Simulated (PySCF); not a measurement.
CuI (SMILES [Cu][I]), singlet, geometry from GFN2-xTB (such geometries of metal compounds can be far from the true shape) (core potentials on I).

Here is a job for PySCF.
```python
from pyscf import gto, scf, dft, tdscf

mol = gto.M(
    atom='''
Cu   -0.00000000   -0.00000000   -1.55408005
I     0.00000000    0.00000000    0.85034569
''',
    basis='def2-svp',
    ecp={'I': 'def2-svp'},
    verbose=3,
)

mf = dft.RKS(mol)
mf.xc = 'pbe'
mf.kernel()
td = mf.TDA()
td.nstates = 2
td.kernel()
td.analyze(verbose=3)
```

### Question
Give the total energy at the level PBE/def2-SVP, TDA (PySCF).

### Answer
-1937.7520 Eh

### Question
Estimate the nuclear repulsion energy that PBE/def2-SVP, TDA returns for this input.

### Answer
159.5614 Eh
